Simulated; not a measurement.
Coulomb parameter of the 6d shell of neutral roentgenium in the model configuration [Rn] 5f14 6d9 7s1 7p1, as a second difference U = [E(n + 0.25) + E(n - 0.25) - 2 E(n)] / (0.25)^2 with all orbitals relaxed. "Bare": the charge of the atom changes with n. "Screened": the 7p shell takes up the change at fixed total charge, which measures U(6d,6d) + U(7p,7p) - 2 U(6d,7p). Method: scalar-relativistic Kohn-Sham, r2SCAN, spin-unpolarised, spherical densities, finite nucleus; meta-GGA in the generalised Kohn-Sham scheme; Fermi nuclear charge, rms radius 6.05 fm (estimated from 0.836 A^(1/3) + 0.57 fm); computed with a radial shooting solver on a logarithmic mesh with Libxc functionals.

| case | configuration | E - E(n) (eV) |
|---|---|---|
| start | [Rn] 5f14 6d9 7s1 7p1 | 0.000 |
| bare +0.25 | [Rn] 5f14 6d9.25 7s1 7p1 | -2.267 |
| bare -0.25 | [Rn] 5f14 6d8.75 7s1 7p1 | 2.801 |
| screened +0.25 | [Rn] 5f14 6d9.25 7s1 7p0.75 | -1.987 |
| screened -0.25 | [Rn] 5f14 6d8.75 7s1 7p1.25 | 2.115 |

U(bare) = 8.548 eV, U(screened by 7p) = 2.051 eV, against the Slater integral F0(6d,6d) = 13.886 eV with frozen orbitals. The step up makes a negative ion, whose loosely bound charge lowers the bare value.

Cost: 5 timed runs behind this took 0.22 to 0.24 s of wall time each (median 0.23 s), on one thread (processor not recorded).
